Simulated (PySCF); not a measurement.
# Ionisation energy of Ac(51+) by level of theory

Ac(51+) [Kr] 4d2 [4d3/2^2, M_J = 2] → Ac(52+) [Kr] 4d1 [4d3/2^1, M_J = 3/2], as a difference of total energies. Calculation: PySCF 2.14, in an uncontracted even-tempered set (16 s from 7.7 bohr⁻², ratio 2.8; 14 p from 10 bohr⁻², ratio 2.8; 9 d from 10 bohr⁻², ratio 2.8; 3 f from 36 bohr⁻², ratio 3); the two-component X2C-1e Hamiltonian. Correlated levels: [Ar] 3d10 frozen; the 90 highest virtual spinors dropped. "Screened" scales the spin-orbit matrix elements by Boettger's factors to mimic the two-electron term; Breit and QED terms are absent.

| method | ionisation energy (eV) |
| --- | --- |
| GHF (spin-free) | 2882.3 |
| GMP2 (spin-free) | 2882.1 |
| GHF (screened spin-orbit) | 2910.2 |
| GMP2 (screened spin-orbit) | 2910.2 |

Breit and QED terms and the two-electron picture change are absent.

The spin-free rows relax to the high-spin LS determinant and lack the spin-orbit shift.

The labels give the starting determinants; with spin-orbit coupling the two ends relaxed to ⟨J²⟩ = 6.01, ⟨L²⟩ = 10.19, ⟨S²⟩ = 1.66 and ⟨J²⟩ = 3.75, ⟨L²⟩ = 6.19, ⟨S²⟩ = 0.94.

For comparison: 2908 ± 4 eV (theoretical estimate listed by NIST; NIST Atomic Spectra Database, ionization energies).
